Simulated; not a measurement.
CH6AsBOSi, SMILES `BC1O[AsH][SiH2]1`. Total charge 0; spin multiplicity 1. The structure was optimised at the PBE0-D4/def2-TZVP level.

```xyz
11

B    -1.513    0.025    0.248
C    -0.374    0.911   -0.174
O     0.138    0.959   -1.498
As    1.693    0.001   -1.537
Si    0.924   -0.313    0.696
H    -1.910    0.163    1.372
H    -1.909   -0.871   -0.438
H    -0.230    1.866    0.344
H     1.065   -1.350   -1.918
H     1.653    0.286    1.841
H     0.463   -1.677    1.064
```

Problem. What is the dipole moment at ωB97M-V/def2-TZVPP? (Estimate.)

Solution. The calculation gave: 2.27 D, with components (1.78, -0.66, 1.23) D in this frame, pointing from negative to positive charge.

Problem. And with PBE, r2SCAN, B3LYP? (Estimate.)

Solution. Computed: PBE 2.12 D, r2SCAN 2.11 D, B3LYP 2.24 D.

Problem. Give the Mulliken charges with ωB97M-V, r2SCAN, PBE in def2-TZVPP. (Estimate.)

Solution. The program gave:
```csv
atom,ωB97M-V,r2SCAN,PBE
B1,-0.29,-0.12,-0.19
C2,0.03,0.11,0.11
O3,-0.39,-0.40,-0.33
As4,0.21,0.26,0.25
Si5,0.10,0.16,0.08
H6,0.09,0.01,0.02
H7,0.08,0.00,0.02
H8,0.14,0.09,0.11
H9,0.02,-0.02,-0.01
H10,0.00,-0.06,-0.04
H11,0.01,-0.04,-0.02
```

B3LYP here is the variant with VWN-RPA as its local correlation; programs differ in this.

Wall-clock times of runs on this molecule (11 atoms): PBE0-D4/def2-TZVPP single point, 2.5 s; wB97M-V/def2-TZVPP single point, 9 s; PBE0-D4/def2-TZVP relaxation, 29 s. They ran on 4 threads of Intel Xeon Platinum 8581C. The hosts were shared, so the times are rough. The program was a development build.
